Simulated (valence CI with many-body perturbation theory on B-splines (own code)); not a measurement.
# From CI to CI+MBPT in Db XXV

Calculated by relativistic CI+MBPT: three valence electrons over a frozen Dirac-Fock core [Xe] 4f14 5d10, radial functions for each j: 8 s, 8 p, 9 d, 9 f, 6 g, 3 h, 2 i, with the one-electron correlation potential Σ1, the two-electron term Σ2, the three-electron term Σ3, Breit, model QED; selected CI, second order for the rest (own B-spline code, finite nucleus).

No measured spectrum was set against this ion. As an estimate, terms of the open shell hold to a few per cent of their energy, and close levels can change places; configurations with another count of f electrons can be misplaced by thousands of cm⁻¹. Core correlation moves these levels by up to 13000 cm⁻¹, and in measured spectra 5 to 20 % of such shifts remained as error; rates that hang on mixing are uncertain with them. The start configuration was taken from a lighter ion of the sequence.

Each rung adds one term. CI alone is the Dirac-Coulomb CI over the frozen core; QED comes last and gives the full result, which names the levels. Energies are above (5f5/2 6s^2) J=5/2 on the same rung, in cm⁻¹.

Levels are named by their leading jj configuration (3d3/2^4 stands for four electrons in 3d with j = 3/2), which in mixed levels can hold well under half, so a name can repeat and another be missing. Letters in brackets count levels of one name in rising energy.

```csv
Level,CI alone,+ Σ1,+ Σ2,+ Σ3,+ Breit,Full
(5f5/2^2 6s) J=7/2,44968,47588,39692,39888,35616,31052
(5f5/2^2 6s) J=9/2,52173,54841,47863,48009,43636,39065
(5f7/2 6s^2) J=7/2,41560,42695,43089,43060,41938,42111
(5f5/2^2 6s) J=3/2,58516,61233,53023,53210,49018,44464
(5f5/2^2 6s) J=5/2,64238,66980,59282,59450,55206,50645
(5f5/2 5f7/2 6s) J=11/2 [a],85614,89388,82589,82763,77303,72904
(5f5/2 5f7/2 6s) J=9/2 [a],89012,92720,85863,86025,80697,76283
(5f5/2 5f7/2 6s) J=7/2 [a],90723,94482,87294,87490,82214,77815
(5f5/2^2 6s) J=1/2,98443,101354,91986,92187,88005,83470
(5f5/2 5f7/2 6s) J=9/2 [b],97572,101321,94944,95042,89647,85222
(5f5/2 5f7/2 6s) J=5/2 [a],99790,103475,96171,96316,91159,86730
(5f5/2^3) J=9/2,115365,120573,104788,104712,96245,87170
(5f5/2 5f7/2 6s) J=7/2 [b],101483,105260,98868,99005,93669,89251
(5f5/2 5f7/2 6s) J=13/2,108203,112358,104832,105005,99111,94759
(5f5/2 5f7/2 6s) J=3/2 [a],116477,120269,111337,111515,106397,101992
(5f5/2 5f7/2 6s) J=5/2 [b],115811,119611,111605,111738,106501,102084
(5f5/2 5f7/2 6s) J=11/2 [b],119532,123433,114804,114906,109288,104877
(5f5/2^3) J=3/2,137600,142872,126273,126402,118161,109092
(5f5/2 5f7/2 6s) J=3/2 [b],125653,129528,120971,121153,115968,111561
(5f5/2 5f7/2 6s) J=1/2,135223,138995,130477,130707,125689,121244
(5f5/2^2 5f7/2) J=11/2 [a],149385,155687,140492,140464,130902,121982
(5f7/2^2 6s) J=9/2,134581,139470,133574,133737,127344,123102
(5f5/2^3) J=5/2,152471,157859,140919,140943,132625,123592
(5f7/2^2 6s) J=13/2,140364,144899,136547,136704,130446,126153
(5f7/2^2 6s) J=7/2,144957,149825,143848,143955,137580,133313
(5f7/2^2 6s) J=11/2,147516,152267,144604,144668,138232,133956
(5f5/2^2 5f7/2) J=9/2 [a],162719,169000,153715,153509,144072,135146
(5f5/2^2 5f7/2) J=13/2,168963,175506,159552,159504,149603,140711
(5f5/2^2 5f7/2) J=5/2 [a],170197,176535,160434,160397,151081,142163
(5f5/2^2 5f7/2) J=3/2 [a],169347,175708,160095,160467,151191,142277
(5f5/2^2 5f7/2) J=7/2 [a],171973,178329,162731,162525,153096,144179
```

Q: How does the ionisation energy move along the ladder, and which term matters most?

A: CI alone 572.48, + Σ1 575.35, + Σ2 576.56, + Σ3 576.53, + Breit 576.52, + QED 576.63 eV. The largest step is Σ1, 2.87 eV.

Time and hardware: the calculation behind this took 2.9 min (wall time) on one thread of Arm Neoverse V1. The host was shared, so the time is rough.
